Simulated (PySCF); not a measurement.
C4H5NS2. Atoms are numbered in the order given.

```xyz
12

C     -1.0304     2.1192     0.5154
C     -0.0334     1.0705     0.1521
N      1.2713     1.4300    -0.0705
C      2.0088     0.3997    -0.3736
S      1.1827    -1.1221    -0.4035
C     -0.2934    -0.2857     0.0068
S     -1.8012    -1.1379     0.3065
H     -1.0278     2.9185    -0.2421
H     -0.7597     2.5864     1.4759
H     -2.0399     1.6960     0.5969
H      3.0765     0.4603    -0.6046
H     -2.1629    -1.3338    -0.9861
```

Coordinates come from a r2SCAN-D4/def2-SVP optimisation. The values are those of a single conformer.

These are PBE/def2-TZVP (PySCF) values and carry that method's errors.

Atomic charges (e):

| atom | Löwdin | Mulliken | IAO | meta-Löwdin |
|---|---|---|---|---|
| C1 | -0.27 | -0.36 | -0.44 | -0.36 |
| C2 | -0.31 | 0.07 | 0.11 | 0.10 |
| N3 | 0.13 | -0.16 | -0.27 | -0.24 |
| C4 | -0.48 | -0.06 | [?] | -0.13 |
| S5 | 0.69 | 0.04 | [?] | 0.27 |
| C6 | -0.66 | -0.03 | [?] | -0.27 |
| S7 | 0.32 | -0.19 | [?] | -0.02 |
| H8 | 0.14 | 0.13 | 0.17 | 0.14 |
| H9 | 0.14 | 0.13 | 0.17 | 0.14 |
| H10 | 0.13 | 0.13 | 0.16 | 0.13 |
| H11 | 0.13 | 0.14 | 0.17 | 0.14 |
| H12 | 0.05 | 0.15 | [?] | 0.10 |

Q: What belongs in the gaps? (The exact figures need the calculation; the answer reports its results.)

A: 
- C4, IAO: -0.17
- S5, IAO: 0.33
- C6, IAO: -0.33
- S7, IAO: 0.01
- H12, IAO: 0.10

Q: Give the Mayer and Wiberg (Löwdin basis) orders of the bonds. (The exact figures need the calculation; the answer reports its results.)

A: 
| bond | Mayer | Wiberg |
|---|---|---|
| C1–C2 | 0.99 | 1.27 |
| C2–N3 | 1.29 | 1.53 |
| N3–C4 | 1.67 | 2.01 |
| C4–S5 | 1.29 | 1.62 |
| C2–C6 | 1.52 | 1.64 |
| S5–C6 | 1.20 | 1.49 |
| C6–S7 | 1.14 | 1.61 |
| C1–H8 | 0.95 | 0.88 |
| C1–H9 | 0.95 | 0.88 |
| C1–H10 | 0.97 | 0.89 |
| C4–H11 | 0.93 | 0.89 |
| S7–H12 | 0.94 | 1.00 |
